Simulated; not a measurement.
Species: Si4+. Configuration: 1s1 2s2 2p6 3s1 (not the ground configuration). Calculated with a radial shooting solver on a logarithmic mesh with Libxc functionals: non-relativistic Kohn-Sham, LDA (Slater exchange, Perdew-Wang correlation), spin-polarised, spherical densities, point nucleus; open shells are filled with parallel spins first.

Local quantities along the radius. ELF = 1/(1 + alpha^2) is the electron localisation function; alpha = (tau - tau_W)/tau_unif compares the Pauli kinetic energy density with that of the uniform gas (summed over spins); r v_xc is r times the local exchange-correlation potential of spin up (hartree bohr); s = |grad rho|/(2 (3 pi^2)^(1/3) rho^(4/3)) is the reduced gradient; -r V(r) is the screened charge that the Kohn-Sham potential of spin up presents (atomic units).

| r (bohr) | ELF | alpha | r v_xc | s | -r V(r) |
|---|---|---|---|---|---|
| 0.005056 | 1.000 | 0.02174 | -0.05880 | 0.4755 | 13.88 |
| 0.005701 | 1.000 | 0.02228 | -0.06590 | 0.4784 | 13.86 |
| 0.006377 | 0.999 | 0.02285 | -0.07325 | 0.4814 | 13.84 |
| 0.00719 | 0.999 | 0.02356 | -0.08197 | 0.4851 | 13.82 |
| 0.008042 | 0.999 | 0.02433 | -0.09096 | 0.4889 | 13.80 |
| 0.009067 | 0.999 | 0.02530 | -0.1016 | 0.4936 | 13.77 |
| 0.01014 | 0.999 | 0.02635 | -0.1125 | 0.4985 | 13.75 |
| 0.01143 | 0.999 | 0.02767 | -0.1253 | 0.5045 | 13.71 |
| 0.01279 | 0.999 | 0.02913 | -0.1384 | 0.5109 | 13.68 |
| 0.01442 | 0.999 | 0.03100 | -0.1537 | 0.5186 | 13.63 |
| 0.01613 | 0.999 | 0.03309 | -0.1693 | 0.5268 | 13.59 |
| 0.01819 | 0.999 | 0.03579 | -0.1872 | 0.5367 | 13.54 |
| 0.02034 | 0.998 | 0.03887 | -0.2053 | 0.5473 | 13.48 |
| 0.02293 | 0.998 | 0.04293 | -0.2259 | 0.5602 | 13.41 |
| 0.02565 | 0.998 | 0.04765 | -0.2464 | 0.5739 | 13.34 |
| 0.02892 | 0.997 | 0.05404 | -0.2696 | 0.5907 | 13.25 |
| 0.03235 | 0.996 | 0.06166 | -0.2921 | 0.6086 | 13.16 |
| 0.03648 | 0.995 | 0.07227 | -0.3171 | 0.6305 | 13.05 |
| 0.0408 | 0.993 | 0.08533 | -0.3408 | 0.6537 | 12.94 |
| 0.046 | 0.989 | 0.1041 | -0.3664 | 0.6819 | 12.80 |
| 0.05145 | 0.984 | 0.1281 | -0.3899 | 0.7116 | 12.66 |
| 0.05801 | 0.974 | 0.1638 | -0.4142 | 0.7468 | 12.50 |
| 0.06489 | 0.957 | 0.2109 | -0.4354 | 0.7825 | 12.33 |
| 0.07316 | 0.926 | 0.2833 | -0.4561 | 0.8221 | 12.12 |
| 0.08183 | 0.873 | 0.3809 | -0.4728 | 0.8575 | 11.91 |
| 0.09226 | 0.779 | 0.5322 | -0.4876 | 0.8875 | 11.67 |
| 0.1032 | 0.650 | 0.7337 | -0.4985 | 0.8987 | 11.41 |
| 0.1164 | 0.485 | 1.030 | -0.5075 | 0.8778 | 11.12 |
| 0.1301 | 0.346 | 1.375 | -0.5146 | 0.8136 | 10.82 |
| 0.1467 | 0.246 | 1.749 | -0.5232 | 0.6914 | 10.48 |
| 0.1641 | 0.206 | 1.964 | -0.5352 | 0.5443 | 10.14 |
| 0.1851 | 0.214 | 1.915 | -0.5556 | 0.3923 | 9.759 |
| 0.207 | 0.272 | 1.635 | -0.5839 | 0.2922 | 9.387 |
| 0.2334 | 0.389 | 1.252 | -0.6239 | 0.2442 | 8.976 |
| 0.261 | 0.529 | 0.9438 | -0.6677 | 0.2462 | 8.582 |
| 0.2943 | 0.667 | 0.7072 | -0.7172 | 0.2814 | 8.152 |
| 0.3292 | 0.760 | 0.5627 | -0.7612 | 0.3329 | 7.751 |
| 0.3712 | 0.821 | 0.4664 | -0.8013 | 0.4012 | 7.328 |
| 0.4151 | 0.853 | 0.4143 | -0.8286 | 0.4759 | 6.949 |
| 0.4681 | 0.869 | 0.3889 | -0.8435 | 0.5697 | 6.568 |
| 0.5236 | 0.868 | 0.3906 | -0.8422 | 0.6746 | 6.243 |
| 0.5903 | 0.847 | 0.4255 | -0.8236 | 0.8126 | 5.931 |
| 0.6603 | 0.795 | 0.5074 | -0.7910 | 0.9724 | 5.676 |
| 0.7444 | 0.670 | 0.7012 | -0.7432 | 1.180 | 5.438 |
| 0.8327 | 0.459 | 1.086 | -0.6929 | 1.395 | 5.247 |
| 0.9388 | 0.227 | 1.847 | -0.6438 | 1.582 | 5.078 |
| 1.05 | 0.129 | 2.596 | -0.6137 | 1.597 | 4.956 |
| 1.184 | 0.147 | 2.410 | -0.6043 | 1.382 | 4.863 |
| 1.324 | 0.325 | 1.442 | -0.6103 | 1.151 | 4.801 |
| 1.493 | 0.712 | 0.6352 | -0.6186 | 1.113 | 4.749 |
| 1.67 | 0.930 | 0.2735 | -0.6164 | 1.297 | 4.702 |
| 1.883 | 0.988 | 0.1114 | -0.5948 | 1.689 | 4.644 |
| 2.106 | 0.998 | 0.04967 | -0.5544 | 2.250 | 4.582 |
| 2.375 | 1.000 | 0.02172 | -0.4915 | 3.154 | 4.504 |
| 2.656 | 1.000 | 0.01038 | -0.4196 | 4.467 | 4.425 |
| 2.995 | 1.000 | 0.004852 | -0.3357 | 6.773 | 4.338 |
| 3.35 | 1.000 | 0.002441 | -0.2582 | 10.49 | 4.259 |
| 3.777 | 1.000 | 0.001190 | -0.1827 | 17.81 | 4.183 |
| 4.224 | 1.000 | 0.0006147 | -0.1238 | 31.15 | 4.124 |
| 4.763 | 1.000 | 0.0003039 | -0.07526 | 61.44 | 4.075 |

On this mesh the ELF has minima near r = 0.16, 1.1 bohr, which separate the shells, and maxima near 0.47 (0.87).

The calculation behind this took 0.09 s (wall time) on one thread (processor not recorded).
